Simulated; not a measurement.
Calculated with an electronic-structure code (gas phase, PBE0-D4/def2-TZVP geometries, no zero-point term in ΔE). CCSD(T)/CBS adds triple-zeta CCSD(T) − MP2 to the extrapolated MP2 energy (def2 sets, frozen cores). DFT in def2-TZVPP. For Se outer-core shells are correlated without core-valence functions, which leaves a few kJ/mol of doubt a bond. Scalar relativity is left out up to krypton. One conformer a species, not always the lowest.

Consider the substitution at a C–C bond: `O=CC([SiH3])=S` + H₂Se → `O=C[SeH]` + `[SiH3]C=S`.

```csv
level,ΔE (kJ/mol),difference from CCSD(T)/CBS
PBE-D4,-2.2,-14.3
r2SCAN-D4,1.0,-11.1
PBE0-D4,6.4,-5.7
ωB97X-V,11.9,-0.2
ωB97M-V,12.0,-0.1
B2PLYP,5.2,-6.9
PBE,-5.5,-17.6
r2SCAN,0.0,-12.1
SCS-MP2/def2-TZVPP,13.5,1.4
CCSD/def2-TZVPP,14.0,1.9
CCSD(T)/def2-TZVPP,13.1,1.0
HF/def2-QZVPP,15.3,3.2
MP2/def2-QZVPP,12.7,0.6
SCS-MP2/def2-QZVPP,12.8,0.7
MP2/CBS(def2),12.4,0.3
CCSD/CBS(def2),13.0,0.9
CCSD(T)/CBS,12.1,0
```

Largest T1 diagnostic among the species: 0.016.

From PBE to PBE0 (25 % exact exchange), in def2-TZVPP and without D4, ΔE moves by +8.9 kJ/mol. The D4 term adds +5.1 kJ/mol with B3LYP and +2.9 kJ/mol with PBE0; it sums over pairs of atoms, weighted by their polarisabilities, and B3LYP, whose exchange is more repulsive, gets the larger term.

B3LYP here is the variant with VWN-RPA as its local correlation; programs differ in this.

CCSD(T)/CBS has its own doubt, a few kJ/mol and more with outer-core shells, so smaller differences from it don't rank the levels.

Wall-clock times of runs on species here (3 to 9 atoms): PBE-D4/def2-TZVPP single point (4 runs), 0.8 to 2.6 s each on 2 to 4 threads; wB97X-V/def2-TZVPP single point (4 runs), 1.3 to 8.5 s each on 2 to 4 threads; MP2/def2-QZVPP single point (3 runs), 13 to 23 s each on 2 to 4 threads; PBE0-D4/def2-TZVP vibrational analysis (3 runs), 4.5 to 69 s each on 2 threads. They ran on various AMD EPYC and Arm Neoverse processors. The hosts were shared with other jobs. The program was a development build.
